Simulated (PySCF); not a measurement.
Predicted microwave data (PBE0/pcSseg-1 in PySCF (dipole) on a GFN2-xTB geometry, gas phase) for one isomer of C8H14Si:

```
Rotational constants : A = 1536, B = 1379, C = 984.2 MHz
Dipole components    : |μa| = 0.37 D, |μb| = 0.37 D, |μc| = 0.47 D
Inertial defect      : -182.13 u·Å²
κ                    : 0.43
```

**Question.** Which structure is it? (One computed conformer of each.)
A. `[CH2:1]=[C:2]([CH3:3])[C:4]1([C:5](=[CH2:6])[CH3:7])[CH2:8][SiH2:9]1` with C1–C2–C4–C5 26°, C2–C4–C5–C6 -105°
B. `[CH2:1]=[CH:2][CH2:3][C@@:4]1([CH:5]=[CH2:6])[SiH2:7][C@@H:8]1[CH3:9]` with C1–C2–C3–C4 -118°, C2–C3–C4–C5 -78°, C3–C4–C5–C6 3°
C. `[CH2:1]=[CH:2][C@@H:3]1[SiH2:4][CH2:5][C@H:6]1[C:7](=[CH2:8])[CH3:9]` with C1–C2–C3–Si4 -116°, C5–C6–C7–C8 51°

**Answer.** A. It is C=C(C)C1(C(=C)C)C[SiH2]1, an asymmetric top, point group C1. The candidates at the same level (rigid rotor, commonest isotopes):

```
                       SMILES  A (MHz)  B (MHz)  C (MHz)  μa (D)  μb (D)  μc (D)  Δ (u·Å²)  point group           rotor
     C=C(C)C1(C(=C)C)C[SiH2]1     1536     1379    984.2    0.37    0.37    0.47   -182.13           C1  asymmetric top
C=CC[C@@]1(C=C)[SiH2][C@@H]1C     1763     1083    824.1    0.57    0.65    0.08   -139.91           C1  asymmetric top
C=C[C@@H]1[SiH2]C[C@H]1C(=C)C     1631     1110    787.0    0.26    0.23    0.47   -122.91           C1  asymmetric top
```

`C=C[C@@H]1[SiH2]C[C@H]1C(=C)C` has C 20 % too low; `C=CC[C@@]1(C=C)[SiH2][C@@H]1C` has B 21 % too low. No structure here is proved a minimum.

Timing: 3 timed runs behind this (PBE0/pcSseg-1 NMR shielding; inputs of 23 atoms) took 59 s to 2.4 min of wall time each, on one thread of various Arm Neoverse and Intel Xeon processors. The hosts were shared with other jobs.
